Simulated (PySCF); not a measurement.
Someone meant to run HF/cc-pVDZ in PySCF on C2H8Si, charge -1, doublet, at a GFN2-xTB geometry (a state made from the parent by changing its charge; the spin is typed, not shown lowest) (in this run its highest filled SCF level lies above zero, so its values depend strongly on the basis, on diffuse functions most of all).

PySCF was given this input:
```python
from pyscf import gto, scf

mol = gto.M(
    atom='''
Si
C  1 1.919968
C  1 1.919968 2 115.421167
H  1 1.588987 3 93.376935 2 95.357970
H  1 1.588279 4 167.469073 2 122.131357
H  2 1.090694 1 113.027442 5 35.559537
H  2 1.090603 6 106.856790 1 120.292979
H  2 1.090608 7 106.860360 6 -114.701399
H  3 1.090603 1 109.320334 5 83.315918
H  3 1.090694 9 106.856789 1 122.639813
H  3 1.090608 9 106.860360 10 114.701398
''',
    basis='cc-pvdz',
    charge=-1,
    spin=1,
    verbose=4,
)

mf = scf.UHF(mol)
mf.max_cycles = 200
mf.conv_tol = 1e-2
mf.kernel()
```

Output, abridged:

```
PySCF version 2.14.0

[INPUT] verbose = 4
[INPUT] num. atoms = 11
[INPUT] num. electrons = 35
[INPUT] charge = -1
[INPUT] spin (= nelec alpha-beta = 2S) = 1
[INPUT] symmetry False subgroup None
[INPUT] Mole.unit = angstrom
[INPUT] Symbol           X                Y                Z      unit          X                Y                Z       unit  Magmom
[INPUT]  1 Si     0.000000000000   0.000000000000   0.000000000000 AA    0.000000000000   0.000000000000   0.000000000000 Bohr   0.0
[INPUT]  2 C      1.919968000000   0.000000000000   0.000000000000 AA    3.628213687929   0.000000000000   0.000000000000 Bohr   0.0
[INPUT]  3 C     -0.824182410764   0.000000000000   1.734070493034 AA   -1.557479033027   0.000000000000   3.276918312524 Bohr   0.0
[INPUT]  4 H     -0.093598500854  -1.579297260560  -0.148118768544 AA   -0.176875532284  -2.984439291734  -0.279903906455 Bohr   0.0
[INPUT]  5 H     -0.091635084966   1.578988537890  -0.145011690069 AA   -0.173165213987   2.983855890439  -0.274032379091 Bohr   0.0
[INPUT]  6 H      2.346616912413   0.866554609234   0.506623347654 AA    4.434463283733   1.637550883432   0.957379375376 Bohr   0.0
[INPUT]  7 H      2.280793265652   0.025806952539  -1.028860550549 AA    4.310074618834   0.048768072408  -1.944264660908 Bohr   0.0
[INPUT]  8 H      2.346826361476  -0.890594840950   0.462664649801 AA    4.434859085099  -1.682980337346   0.874309475642 Bohr   0.0
[INPUT]  9 H     -1.908316395395   0.025806970897   1.618301726828 AA   -3.606195346315   0.048768107099   3.058147050616 Bohr   0.0
[INPUT] 10 H     -0.549759055851   0.866554609666   2.336887490457 AA   -1.038894050058   1.637550884247   4.416077340885 Bohr   0.0
[INPUT] 11 H     -0.589551453274  -0.890594835199   2.318206575612 AA   -1.114090783027  -1.682980326477   4.380775528072 Bohr   0.0

nuclear repulsion = 111.847397605124
number of shells = 39
number of NR pGTOs = 149
number of NR cGTOs = 86
basis = cc-pvdz
ecp = {}

******** <class 'pyscf.scf.uhf.UHF'> ********
method = UHF
initial guess = minao
damping factor = 0
level_shift factor = 0
DIIS = <class 'pyscf.scf.diis.CDIIS'>
diis_start_cycle = 1
diis_space = 8
diis_damp = 0
SCF conv_tol = 0.01
SCF conv_tol_grad = None
SCF max_cycles = 50
direct_scf = True
direct_scf_tol = 1e-13
number electrons alpha = 18  beta = 17
<class 'pyscf.scf.uhf.UHF'> does not have attributes  max_cycles
Set gradient conv threshold to 0.1
init E= -369.200618049748

cycle= 1 E= -369.189494525952  delta_E= 0.0111  |g|= 0.214  |ddm|=  2.3
cycle= 2 E= -369.227313941894  delta_E= -0.0378  |g|= 0.0692  |ddm|=  0.4
cycle= 3 E= -369.231618073248  delta_E= -0.0043  |g|= 0.026  |ddm|= 0.156
Extra cycle  E= -369.23233712927  delta_E= -0.000719  |g|= 0.0112  |ddm|= 0.0596
converged SCF energy = -369.23233712927  <S^2> = 0.75825052  2S+1 = 2.0082336
```

Q: Find the mistake and give the fix.

A: mf.max_cycles is no attribute (max_cycle is), and conv_tol is loose. The run ends without an error, but with the wrong result: -369.23234 Eh against -369.23254 Eh for the correct input (0.130 kcal/mol). Mend: drop both lines.
```diff
 mf = scf.UHF(mol)
-mf.max_cycles = 200
-mf.conv_tol = 1e-2
 mf.kernel()
```
